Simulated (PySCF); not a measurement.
C3H9OSi, charge +1, singlet, at a GFN2-xTB geometry (a state made from the parent by changing its charge); PySCF with MP2/3-21G.

PySCF was given this input:
```python
from pyscf import gto, scf, mp

mol = gto.Mole()
mol.atom = '''
    C     2.19090176   -0.87142099    0.22398018
    O     1.08955479    0.01458566    0.21356373
    Si   -0.45273702    0.16136378   -0.04972448
    C    -0.92834794    1.93863892    0.29234479
    C    -1.51413006   -1.28016632   -0.61479733
    H     2.20341066   -1.48596167   -0.67462738
    H     2.13813902   -1.50946644    1.10565763
    H     3.09467653   -0.26486022    0.26786336
    H    -1.37996895    2.40672912   -0.58092587
    H    -1.65873895    2.00819984    1.09705599
    H    -0.05426394    2.52734936    0.57817808
    H    -1.41579209   -2.13699941    0.05622657
    H    -1.22447893   -1.62162649   -1.61135523
    H    -2.57164617   -1.02145209   -0.65960617
'''
mol.basis = '3-21g'
mol.charge = 1
mol.verbose = 4
mol.build()

mf = scf.UHF(mol)
mf.kernel()

pt = mp.MP2(mf)
pt.kernel()
print('E(MP2) = %.10f' % pt.e_tot)
mf.analyze()
```

What the program printed (banner, timings and long lists left out):

```
PySCF version 2.14.0

[INPUT] verbose = 4
[INPUT] num. atoms = 14
[INPUT] num. electrons = 48
[INPUT] charge = 1
[INPUT] spin (= nelec alpha-beta = 2S) = 0
[INPUT] symmetry False subgroup None
[INPUT] Mole.unit = angstrom
[INPUT] Symbol           X                Y                Z      unit          X                Y                Z       unit  Magmom
[...]
nuclear repulsion = 235.242773248216
number of shells = 45
number of NR pGTOs = 114
number of NR cGTOs = 67
basis = 3-21g
ecp = {}

******** <class 'pyscf.scf.uhf.UHF'> ********
method = UHF
initial guess = minao
damping factor = 0
level_shift factor = 0
DIIS = <class 'pyscf.scf.diis.CDIIS'>
diis_start_cycle = 1
diis_space = 8
diis_damp = 0
SCF conv_tol = 1e-09
SCF conv_tol_grad = None
SCF max_cycles = 50
direct_scf = True
direct_scf_tol = 1e-13
number electrons alpha = 24  beta = 24
Set gradient conv threshold to 3.16228e-05
init E= -479.903308852638
cycle= 1 E= -479.757123433056  delta_E= 0.146  |g|= 0.437  |ddm|= 2.16
cycle= 2 E= -479.829197388616  delta_E= -0.0721  |g|= 0.272  |ddm|= 0.621
cycle= 3 E= -479.85535204191  delta_E= -0.0262  |g|= 0.0412  |ddm|= 0.213
cycle= 4 E= -479.856359605112  delta_E= -0.00101  |g|= 0.00739  |ddm|= 0.0496
cycle= 5 E= -479.856403652923  delta_E= -4.4e-05  |g|= 0.00207  |ddm|= 0.0106
cycle= 6 E= -479.856408889808  delta_E= -5.24e-06  |g|= 0.000779  |ddm|= 0.0041
cycle= 7 E= -479.856409880771  delta_E= -9.91e-07  |g|= 0.000388  |ddm|= 0.00171
cycle= 8 E= -479.856410256258  delta_E= -3.75e-07  |g|= 0.000153  |ddm|= 0.00132
cycle= 9 E= -479.856410309656  delta_E= -5.34e-08  |g|= 7.2e-05  |ddm|= 0.000441
cycle= 10 E= -479.856410321561  delta_E= -1.19e-08  |g|= 3.03e-05  |ddm|= 0.000214
cycle= 11 E= -479.856410323694  delta_E= -2.13e-09  |g|= 1.03e-05  |ddm|= 0.000101
cycle= 12 E= -479.856410323912  delta_E= -2.18e-10  |g|= 4.81e-06  |ddm|= 2.66e-05
Extra cycle  E= -479.856410323942  delta_E= -2.99e-11  |g|= 3.21e-06  |ddm|= 7.04e-06
converged SCF energy = -479.856410323942  <S^2> = 2.3725732e-10  2S+1 = 1

******** <class 'pyscf.mp.ump2.UMP2'> ********
nocc = (np.int64(24), np.int64(24)), nmo = (67, 67)
E(UMP2) = -480.302580654411  E_corr = -0.446170330468668
E(SCS-UMP2) = -480.307295276221  E_corr = -0.450884952278878
E_corr(same-spin) = -0.0975224357117578
E_corr(oppo-spin) = -0.34864789475691
E(MP2) = -480.3025806544
**** SCF Summaries ****
Total Energy =                        -479.856410323942100
Nuclear Repulsion Energy =             235.242773248215912
One-electron Energy =                -1117.151289637872651
Two-electron Energy =                  402.052106065714611
Two-electron Coulomb Energy =          449.093039486244038
DFT Exchange-Correlation Energy =      -47.040933420529427
**** MO energy ****
                             alpha | beta                alpha | beta
[...]
To work with the spin densities directly, `use mulliken_meta_spin()` only printing them here.

 ** Mulliken spin pop alpha/beta on meta-lowdin orthogonal AOs **
 ** Mulliken Spin Density (per AO)  **
spin_pop of  0 C 1s       -0.00000
spin_pop of  0 C 2s        0.00000
spin_pop of  0 C 3s       -0.00000
spin_pop of  0 C 2px       0.00000
spin_pop of  0 C 2py       0.00000
spin_pop of  0 C 2pz      -0.00000
spin_pop of  0 C 3px      -0.00000
spin_pop of  0 C 3py       0.00000
spin_pop of  0 C 3pz       0.00000
spin_pop of  1 O 1s        0.00000
spin_pop of  1 O 2s       -0.00000
spin_pop of  1 O 3s        0.00000
spin_pop of  1 O 2px      -0.00000
spin_pop of  1 O 2py      -0.00000
spin_pop of  1 O 2pz      -0.00001
spin_pop of  1 O 3px       0.00000
spin_pop of  1 O 3py       0.00000
spin_pop of  1 O 3pz       0.00000
spin_pop of  2 Si 1s       -0.00000
spin_pop of  2 Si 2s        0.00000
spin_pop of  2 Si 3s        0.00000
spin_pop of  2 Si 4s       -0.00000
spin_pop of  2 Si 2px      -0.00000
spin_pop of  2 Si 2py      -0.00000
spin_pop of  2 Si 2pz       0.00000
spin_pop of  2 Si 3px       0.00000
spin_pop of  2 Si 3py       0.00000
spin_pop of  2 Si 3pz       0.00001
spin_pop of  2 Si 4px       0.00000
spin_pop of  2 Si 4py       0.00000
spin_pop of  2 Si 4pz       0.00000
spin_pop of  3 C 1s        0.00000
spin_pop of  3 C 2s       -0.00000
spin_pop of  3 C 3s        0.00000
spin_pop of  3 C 2px      -0.00000
spin_pop of  3 C 2py      -0.00000
spin_pop of  3 C 2pz      -0.00000
spin_pop of  3 C 3px       0.00000
spin_pop of  3 C 3py       0.00000
spin_pop of  3 C 3pz       0.00000
spin_pop of  4 C 1s        0.00000
spin_pop of  4 C 2s       -0.00000
spin_pop of  4 C 3s        0.00000
spin_pop of  4 C 2px      -0.00000
spin_pop of  4 C 2py      -0.00000
spin_pop of  4 C 2pz      -0.00000
spin_pop of  4 C 3px       0.00000
spin_pop of  4 C 3py       0.00000
spin_pop of  4 C 3pz       0.00000
spin_pop of  5 H 1s        0.00000
spin_pop of  5 H 2s       -0.00000
spin_pop of  6 H 1s        0.00000
spin_pop of  6 H 2s       -0.00000
spin_pop of  7 H 1s        0.00000
spin_pop of  7 H 2s       -0.00000
spin_pop of  8 H 1s        0.00000
spin_pop of  8 H 2s       -0.00000
spin_pop of  9 H 1s        0.00000
spin_pop of  9 H 2s       -0.00000
spin_pop of  10 H 1s        0.00000
spin_pop of  10 H 2s       -0.00000
spin_pop of  11 H 1s        0.00000
spin_pop of  11 H 2s       -0.00000
spin_pop of  12 H 1s        0.00000
spin_pop of  12 H 2s       -0.00000
spin_pop of  13 H 1s        0.00000
spin_pop of  13 H 2s       -0.00000
 ** Mulliken Spin Density (per atom)  **
spin density of  0 C =      0.00000
spin density of  1 O =     -0.00001
spin density of  2 Si =      0.00001
spin density of  3 C =     -0.00001
spin density of  4 C =     -0.00001
spin density of  5 H =      0.00000
spin density of  6 H =      0.00000
spin density of  7 H =      0.00000
spin density of  8 H =      0.00000
spin density of  9 H =      0.00000
spin density of  10 H =      0.00000
spin density of  11 H =      0.00000
spin density of  12 H =      0.00000
spin density of  13 H =      0.00000
 ** Mulliken pop alpha/beta on meta-lowdin orthogonal AOs **
 ** Mulliken pop       alpha | beta **
In total            24.00000 | 24.00000
 ** Mulliken atomic charges   ( Nelec_alpha | Nelec_beta ) **
charge of  0C =     -0.00870  (     3.00435      3.00435 )
charge of  1O =     -0.58161  (     4.29080      4.29081 )
charge of  2Si =      1.35418  (     6.32292      6.32290 )
charge of  3C =     -0.53295  (     3.26647      3.26648 )
charge of  4C =     -0.54681  (     3.27340      3.27341 )
charge of  5H =      0.10898  (     0.44551      0.44551 )
charge of  6H =      0.11740  (     0.44130      0.44130 )
charge of  7H =      0.13763  (     0.43118      0.43118 )
charge of  8H =      0.15300  (     0.42350      0.42350 )
charge of  9H =      0.15347  (     0.42327      0.42326 )
charge of  10H =      0.16448  (     0.41776      0.41776 )
charge of  11H =      0.15957  (     0.42022      0.42021 )
charge of  12H =      0.16082  (     0.41959      0.41959 )
charge of  13H =      0.16054  (     0.41973      0.41973 )

WARN: System has nonzero charge 1; the dipole moment is origin-dependent.
Location of origin: [0. 0. 0.]

Dipole moment(X, Y, Z, Debye): -1.75126, -1.04619, -0.57572
```
